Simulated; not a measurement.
C$_{8}$H$_{17}$Te, charge +1, triplet, geometry from GFN2-xTB of the parent state (a state made from the parent by changing its charge; the spin is typed, not shown lowest) (all electrons, no relativity); HF/3-21G.

The program was given this input:
Input:
```yaml
crystal:
  periodic: [false, false, false]
  atoms:
    - {symbol: C, position_ang: [-0.38713608, -1.45268078, -1.28554864]}
    - {symbol: C, position_ang: [0.64569212, -1.86458254, -0.35268841]}
    - {symbol: C, position_ang: [0.41363737, -3.08822343, 0.47822029]}
    - {symbol: C, position_ang: [2.07380193, -1.51359539, -0.60527520]}
    - {symbol: Te, position_ang: [-0.66990480, -0.15083801, 0.45327750]}
    - {symbol: C, position_ang: [0.22017949, 1.84062438, -0.19825531]}
    - {symbol: C, position_ang: [1.56484981, 2.02639159, 0.48027827]}
    - {symbol: C, position_ang: [-0.81223182, 2.81818333, 0.34587964]}
    - {symbol: C, position_ang: [0.31204075, 1.91383515, -1.70842170]}
    - {symbol: H, position_ang: [-1.23520059, -2.10959329, -1.42944118]}
    - {symbol: H, position_ang: [-0.09194156, -0.90442417, -2.17009921]}
    - {symbol: H, position_ang: [0.72255300, -3.96309165, -0.09662874]}
    - {symbol: H, position_ang: [-0.63867932, -3.21287641, 0.73440413]}
    - {symbol: H, position_ang: [1.00664162, -3.07076115, 1.39095176]}
    - {symbol: H, position_ang: [2.17864740, -0.62622186, -1.22414572]}
    - {symbol: H, position_ang: [2.53655584, -2.34599463, -1.13860825]}
    - {symbol: H, position_ang: [2.62682239, -1.38383502, 0.32347881]}
    - {symbol: H, position_ang: [2.30971750, 1.32184901, 0.11788534]}
    - {symbol: H, position_ang: [1.92954791, 3.03059028, 0.26785858]}
    - {symbol: H, position_ang: [1.47809671, 1.92725692, 1.56166428]}
    - {symbol: H, position_ang: [-1.77952220, 2.68853160, -0.13967600]}
    - {symbol: H, position_ang: [-0.93895835, 2.70357243, 1.42332560]}
    - {symbol: H, position_ang: [-0.47597075, 3.83710767, 0.15922515]}
    - {symbol: H, position_ang: [-0.65041969, 1.71365325, -2.17824218]}
    - {symbol: H, position_ang: [0.61042188, 2.92360232, -1.98779180]}
    - {symbol: H, position_ang: [1.06173631, 1.23449728, -2.10972417]}
basis:
  gaussian:
    orbitals: 3-21G.json
hamiltonian:
  xc: hf
total_charge: 1
magnetization: {spin_polarized: true, initial_magnetization: 2}
```
The basis file holds 3-21G in the JSON format of the Basis Set Exchange.

Q: What does the program print? Leave out banner, timings and long lists.

A: 
```
Functional definition: HF
1775 factors; integrals over basis functions are off by at most 1.0e-3 eV
mean field evaluation 1: about -187587.5865 eV, gradient 3.1e1 eV
mean field evaluation 2: about -187588.2786 eV, gradient 3.1e1 eV
mean field evaluation 4: about -187593.6385 eV, gradient 3.3e0 eV
mean field evaluation 8: about -187593.8493 eV, gradient 5.5e-1 eV
mean field evaluation 16: about -187593.8987 eV, gradient 1.1e-3 eV
mean field evaluation 32: about -187589.8844 eV, gradient 1.3e1 eV
mean field evaluation 64: about -187592.3581 eV, gradient 3.4e-1 eV
mean field -187593.89866272 eV, -6893.9486201435 hartree, gradient 2.5e-5 eV, S^2 2.047077; 1 other end points of the search recorded, 0 dependent functions left out
reference -187593.89866272 eV, -6893.9486201435 hartree; 59, 57 occupied and 80, 82 virtual orbitals, 1775 factors
Total energy: -187593.89866272 eV, -6893.9486201435 hartree
```
